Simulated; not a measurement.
[OsO3N]- (OsNO₃⁻) was relaxed with PBE0-D4 (def2-SVPD) in these states: charge -1 singlet, neutral doublet. The geometries follow in no particular order.

In the def2 sets Os takes a core potential; there is no spin–orbit coupling.

A:

```xyz
5

Os   -0.010   -0.056   -0.024
O    -0.954    0.621   -1.309
O     1.405   -0.852   -0.549
O    -0.894   -1.081    1.016
N     0.453    1.368    0.866
```

B:

```csv
atom,x (Å),y (Å),z (Å)
Os1,0.007,0.003,-0.005
O2,-0.604,0.147,-1.632
O3,0.557,1.548,0.588
O4,1.285,-1.181,0.074
N5,-1.244,-0.516,0.976
```

Task: Judge from the bond lengths which geometry belongs to which state (an estimate).

Result: A is the neutral doublet (Os1–N5 1.741 Å, Os1–O3 1.707 Å, Os1–O4 1.707 Å); B is the charge -1 singlet (Os1–N5 1.671 Å, Os1–O3 1.744 Å, Os1–O4 1.744 Å).

The restricted singlet is unstable towards broken spin symmetry in Hartree–Fock (as tested in another run); at PBE0-D4/def2-SVPD this wasn't settled.

Timing: of two timed runs behind this (PBE0-D4/def2-SVPD relaxation; inputs of 5 atoms), the shorter took 6 s of wall time and the longer 13 s, on 2 threads of Intel Xeon 6975P-C. The hosts were shared with other jobs. The program was a development build.
